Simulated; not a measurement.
Values are calculated unless marked as measured or tabulated.
Ionisation of neutral francium, [Rn] 7s1, to Fr+, [Rn], under several functionals. Dirac Kohn-Sham, spin-unpolarised, spherical densities, finite nucleus; a radial shooting solver on a logarithmic mesh with Libxc functionals.

| functional | E(Fr) (hartree) | Exc (hartree) | IE (eV) | -e(HOMO) (eV) | <r> HOMO (bohr) | IE error (eV) |
|---|---|---|---|---|---|---|
| RPBE | -24319.0266 | -433.4869 | 4.012 | 2.094 | 5.634 | -0.061 |
| LDA (Slater exchange, Perdew-Wang correlation) | -24305.8284 | -420.1775 | 4.187 | 2.334 | 5.396 | +0.114 |
| OLYP | -24326.4976 | -441.1938 | 3.911 | 1.876 | 5.754 | -0.162 |
| exchange-only B88 | -24314.8476 | -429.2669 | 3.596 | 1.746 | 5.752 | -0.476 |
| exchange-only PBE | -24313.0581 | -427.4556 | 3.743 | 1.798 | 5.768 | -0.329 |
| AM05 | -24306.3642 | -420.7184 | 3.943 | 2.128 | 5.529 | -0.129 |
| BP86 | -24320.9655 | -435.4424 | 4.107 | 2.326 | 5.449 | +0.034 |

NIST Atomic Spectra Database: 4.073 eV (measured). Closest: BP86. The Delta-SCF values span 0.59 eV, the total energies 20.67 hartree. The highest occupied level is 7s1/2. Spin polarisation and multiplet splitting are left out, so open shells lie too high by an amount that depends on their filling.

Beside tabulated values, note that spin-unpolarised runs miss the spin-polarisation part of the exchange energy of open shells.

Timing: 14 timed runs behind this took 0.21 to 0.24 s of wall time each (median 0.23 s), on one thread (processor not recorded).
